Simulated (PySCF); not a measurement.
## What settings do to a single point of [Ce(ox)]+

The sound run of [Ce(ox)]+ (singlet in the valence; each metal's 4f electrons, 1 of them, lie in its core potential, out of spins and levels) uses PySCF 2.14.0, RKS TPSS, Ce lcecp-1-SVP with ECP47, O def2-SVP, C def2-SVP; non-relativistic Hamiltonian with scalar-relativistic core potentials where named; density fitting; no spin-orbit coupling, grid (50, 194), threshold 1e-8 Eh and 55 cycles, at the relaxed geometry:

```xyz
7

Ce    0.0000    0.0000   -0.9133
O     1.2761    0.0000    0.7728
O    -1.2761    0.0000    0.7728
C     0.7898    0.0000    2.0762
C    -0.7898    0.0000    2.0762
O     1.4574    0.0000    3.0607
O    -1.4574    0.0000    3.0607
```

There Ce1 has a Mulliken charge of 1.52 e and the dipole about the centre of mass is 11.64 D. Each run below changes one thing and starts from free metal ions and neutral atoms unless it says otherwise; with 55 cycles, smearing, a level shift and second-order steps follow where DIIS fails, and their cycles count. Energy shifts count from the sound run. On f atoms grids over 110 angular points are at least (60, 302).

```tsv
change	outcome	cycles	energy shift (eV)	largest force component (eV/Å)	charge on Ce1 (e)	dipole about the centre of mass (D)
cycle limit 8	not converged	8	–	–	–	–
threshold 0.0001	converged	8	0.0003	0.02	1.53	11.67
grid (40, 110)	converged	11	-0.0016	0.05	1.52	11.63
all coordinates × 0.94	converged	11	1.53	7.93	1.43	10.43
spin (2S) set to 12, limit 61 cycles	converged	16	42.26	12.78	-0.21	6.35
```

(1) How does the run with this change end: start from a density of up to 30 smeared cycles (not counted)?

Unsound on purpose, so not properties of the compound: spin (2S) set to 12, limit 61 cycles.

Forces carry noise of the integration grid, about 0.01 to 0.03 eV/Å.

No frequency check is given that shows the relaxed geometry to be a minimum. An lcecp potential fixes the number of 4f electrons, so in runs with it no electron can move into or out of that shell.

Answers

(1) outcome converged, cycles 9, energy shift (eV) 0.0000, largest force component (eV/Å) 0.00, charge on Ce1 (e) 1.52, dipole about the centre of mass (D) 11.64.

Time and hardware: 8 timed runs behind this (inputs of 7 atoms; 1 unconverged or failed) lasted 3.7 to 56 s of wall time each (median 7.7 s), on 2 threads of Arm Neoverse V2. The hosts were shared with other jobs.
